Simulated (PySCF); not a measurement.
## How methods differ on the ionisation energy of Rn(82+)

Rn(82+) [He] 2s2 → Rn(83+) [He] 2s1 [2s1/2^1, M_J = 1/2], as a difference of total energies. Computed with PySCF 2.14 in an uncontracted even-tempered set (16 s from 78 bohr⁻², ratio 2.4; 13 p from 100 bohr⁻², ratio 2.4; 5 d from 320 bohr⁻², ratio 2.6; 4 f from 480 bohr⁻², ratio 2.6), with the two-component X2C-1e Hamiltonian. Correlated levels: nothing frozen; the 22 highest virtual spinors dropped. "Screened" scales the spin-orbit matrix elements by Boettger's factors to mimic the two-electron term; Breit and QED terms are absent.

| method | ionisation energy (eV) |
| --- | --- |
| GMP2 (spin-free) | 27537.6 |
| GHF (screened spin-orbit) | 27533.6 |
| GMP2 (screened spin-orbit) | 27540.3 |

Question: How much does correlation contribute at GMP2 (screened spin-orbit)?

Answer: 27540.3 − (27533.6) = 6.7 eV, measured against GHF (screened spin-orbit).

For this ion Breit and QED terms and the two-electron picture change, all absent here, outweigh the correlation shift from GHF to GMP2.

For comparison: 27490 ± 170 eV (theoretical estimate listed by NIST; NIST Atomic Spectra Database, ionization energies).
